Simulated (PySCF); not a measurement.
**Finite-field polarisability of F⁺ (fluorine, charge +1)**

[He] 2s2 2p4, high-spin 3P determinant. Computed with PySCF 2.14 in dyall-av3z, with the non-relativistic Hamiltonian (point nucleus). Frozen: 1s2. Energy changes in a uniform field (μhartree):

```tsv
axis	F (au)	HF	MP2	CCSD	CCSD(T)
x	0.011	-107.994	-109.910	-109.814	-110.115
x	0.022	-432.013	-439.689	-439.305	-440.512
y	0.011	-94.385	-98.686	-99.250	-99.708
y	0.022	-377.658	-394.884	-397.147	-398.982
```

By symmetry the remaining axis equals x.

(1) Derive α along x at CCSD(T) from the two fields.

(2) And the mean polarisability at each level?

## Answers

(1) With ΔE = −αF²/2 − γF⁴/24, α = −(16 ΔE(F) − ΔE(2F))/(6F²) = 1.820 bohr³.

(2) The components xx, yy, zz at CCSD(T) are 1.820, 1.648, 1.820, the third axis being equal by symmetry to one of the two computed. Means: HF 1.710, MP2 1.755, CCSD 1.757, CCSD(T) 1.763 bohr³.
